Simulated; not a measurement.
All-electron atom: At in [Hg] 6p5.

Calculated with a radial shooting solver on a logarithmic mesh with Libxc functionals: Dirac Kohn-Sham, LB94 model potential, spin-unpolarised, spherical densities, finite nucleus; open shells fill j = l - 1/2 first; Fermi nuclear charge, rms radius 5.5391 fm.

Energy parts (hartree):
part                   energy
kinetic            27095.2690
electron-nucleus  -58382.8279
Hartree             8784.5130
(The LB94 potential has no energy functional, so no total or exchange-correlation energy is given.)

Orbitals (lengths in bohr, moments of r in powers of bohr; r(max) is where P^2 peaks; r(90%) holds 90 % of the orbital's charge):
| orbital | occ. | eigenvalue (hartree) | <r^2> | r(max) | r(90%) |
|---|---|---|---|---|---|
| 1s1/2 | 2 | -3527.052 | 0.0003245 | 0.009295 | 0.0281 |
| 2s1/2 | 2 | -639.6951 | 0.004839 | 0.05450 | 0.0999 |
| 2p1/2 | 2 | -616.0066 | 0.003379 | 0.03956 | 0.0870 |
| 2p3/2 | 4 | -519.7560 | 0.004554 | 0.04766 | 0.0993 |
| 3s1/2 | 2 | -156.4659 | 0.03131 | 0.1535 | 0.243 |
| 3p1/2 | 2 | -145.5378 | 0.02832 | 0.1426 | 0.235 |
| 3p3/2 | 4 | -123.8650 | 0.03454 | 0.1588 | 0.258 |
| 3d3/2 | 4 | -105.8022 | 0.02620 | 0.1229 | 0.232 |
| 3d5/2 | 6 | -101.2369 | 0.02789 | 0.1274 | 0.239 |
| 4s1/2 | 2 | -36.98554 | 0.1492 | 0.3441 | 0.521 |
| 4p1/2 | 2 | -32.17488 | 0.1503 | 0.3408 | 0.527 |
| 4p3/2 | 4 | -26.80051 | 0.1803 | 0.3737 | 0.576 |
| 4d3/2 | 4 | -18.91986 | 0.1845 | 0.3637 | 0.594 |
| 4d5/2 | 6 | -17.91456 | 0.1946 | 0.3735 | 0.610 |
| 4f5/2 | 6 | -7.65135 | 0.2027 | 0.3252 | 0.650 |
| 4f7/2 | 8 | -7.40964 | 0.2084 | 0.3298 | 0.658 |
| 5s1/2 | 2 | -7.07810 | 0.6920 | 0.7337 | 1.12 |
| 5p1/2 | 2 | -5.34575 | 0.7769 | 0.7635 | 1.19 |
| 5p3/2 | 4 | -4.22139 | 0.9492 | 0.8403 | 1.32 |
| 5d3/2 | 4 | -1.75187 | 1.377 | 0.9496 | 1.62 |
| 5d5/2 | 6 | -1.60465 | 1.472 | 0.9782 | 1.68 |
| 6s1/2 | 2 | -0.88911 | 4.155 | 1.686 | 2.78 |
| 6p1/2 | 2 | -0.49198 | 6.153 | 1.938 | 3.46 |
| 6p3/2 | 3 | -0.37138 | 8.361 | 2.227 | 4.05 |

The highest occupied level is 6p3/2 at -10.106 eV. The density falls to 0.001 e/bohr^3 at r = 4.58 bohr. The electron density at the nucleus is 3.506e+06 e/bohr^3. For comparison, the ionisation energy in NIST's Atomic Spectra Database is 9.318 eV (measured). In exact Kohn-Sham theory the highest level is minus the ionisation energy, but local and semilocal functionals leave it too shallow, through self-interaction and a potential that decays too fast; potentials with the right tail come closer.

Beside tabulated values, note that spin-unpolarised runs miss the spin-polarisation part of the exchange energy of open shells.

The run behind this took 8.4 s on one thread (processor not recorded).
